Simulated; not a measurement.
All-electron atom: Ti13+ in [He] 2s2 2p5.

Calculated with a radial shooting solver on a logarithmic mesh with Libxc functionals: scalar-relativistic Kohn-Sham, exchange-only LDA, spin-polarised, spherical densities, finite nucleus; open shells are filled with parallel spins first; Fermi nuclear charge, rms radius 3.5921 fm.

Energy parts (hartree):
part                   energy
total              -763.44592
kinetic             771.09306
electron-nucleus  -1671.84398
Hartree             165.36528
exchange            -28.06029

Orbitals (lengths in bohr, moments of r in powers of bohr; r(max) is where P^2 peaks):
| orbital | occ. | eigenvalue (hartree) | r(max) | <r> |
|---|---|---|---|---|
| 1s up | 1 | -194.2503 | 0.04563 | 0.06965 |
| 1s down | 1 | -194.1040 | 0.04562 | 0.06961 |
| 2s up | 1 | -33.57873 | 0.2644 | 0.3149 |
| 2s down | 1 | -33.35882 | 0.2648 | 0.3156 |
| 2p up | 3 | -30.53134 | 0.2134 | 0.2770 |
| 2p down | 2 | -30.27412 | 0.2139 | 0.2780 |

The highest occupied level is 2p down at -823.80 eV. The spin density at the nucleus is -1.113 e/bohr^3 (1s -3.595, 2s 2.482). For comparison, the ionisation energy in NIST's Atomic Spectra Database is 864 eV (semi-empirical). In exact Kohn-Sham theory the highest level is minus the ionisation energy, but local and semilocal functionals leave it too shallow, through self-interaction and a potential that decays too fast; potentials with the right tail come closer. Spin moment in Bohr magnetons: 1. The density falls to 0.001 e/bohr^3 at r = 1.02 bohr.

Run time: the calculation behind this took 0.08 s of wall time on one thread (processor not recorded).
